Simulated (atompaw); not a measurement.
Logarithmic derivatives: Ni (Z = 28), PAW (atompaw)

```
Element                 : nickel
Generator               : atompaw 4.2.0.5
Type                    : PAW
Functional              : PBE
Relativity              : scalar-relativistic
Frozen core             : [Ne] 3s2
Valence charge          : 16
Reference configuration : 3p6 3d8 4s1.5 4p0.5
Partial waves           : 4s (bound): rc 2.55 bohr; 4s channel at 4.4 Ry: rc 2.55 bohr; 3p (bound): rc 0.80 bohr; 4p (bound): rc 2.55 bohr; 3d (bound): rc 1.20 bohr; 3d channel at 0.4 Ry: rc 1.20 bohr
Local potential         : troulliermartins scheme with l = 3 at 1 Ry, radius 2.45 bohr
Core correction         : smooth core density matched at 1.95 bohr
Augmentation charge     : besselshape compensation charge, radius 2.25 bohr; PAW radius 2.55 bohr; waves and projectors: custom rrkj gramschmidtortho
```

The phase is arctan(r·u′/u) with u = r·R(r), unwrapped; energies in Ry, scanned from -7 to 5 Ry. A pole is an energy at which the radial function vanishes at the test radius. The pseudo phase is shifted by a multiple of π to meet the all-electron one at the reference energy, and phase errors are pseudo minus all-electron; the curves can meet again beyond the range given. Levels narrower than the energy grid can be missing from the lists of poles.

| channel | radius (bohr) | reference energy (Ry) | poles, all-electron | poles, pseudo | unbroken range about the reference energy with phases within 0.05 rad | phase error 1 Ry above the reference energy (rad) |
| --- | --- | --- | --- | --- | --- | --- |
| s | 2.55 | -0.46 | 1.20 | 1.19 | the whole range | -0.001 |
| p | 2.55 | -0.13 | -5.31, 2.25 | -5.31, 2.08 | below 3.1 | -0.011 |
| d | 2.55 | -0.73 | -0.63, 4.12 | -0.63, 4.18 | the whole range | +0.000 |

Phases in the p channel:

```tsv
E (Ry)	all-electron	pseudo
-7.00	1.416	1.416
-6.52	1.410	1.409
-6.04	1.402	1.401
-5.56	1.388	1.387
-5.08	-1.745	-1.746
-4.60	-1.761	-1.762
-4.12	-1.774	-1.776
-3.64	-1.790	-1.791
-3.16	-1.809	-1.810
-2.68	-1.834	-1.835
-2.20	-1.867	-1.869
-1.72	-1.915	-1.917
-1.24	-1.993	-1.995
-0.76	-2.139	-2.141
-0.28	-2.497	-2.498
0.20	-3.449	-3.453
0.68	-4.220	-4.230
1.16	-4.494	-4.507
1.64	-4.620	-4.636
2.12	-4.696	-4.718
2.60	-4.752	-4.783
3.08	-4.801	-4.849
3.56	-4.852	-4.932
4.04	-4.912	-5.069
4.52	-5.000	-5.403
5.00	-5.155	-6.457
```

Run time: the atompaw run behind this took 7 s of wall time on one thread (processor not recorded).
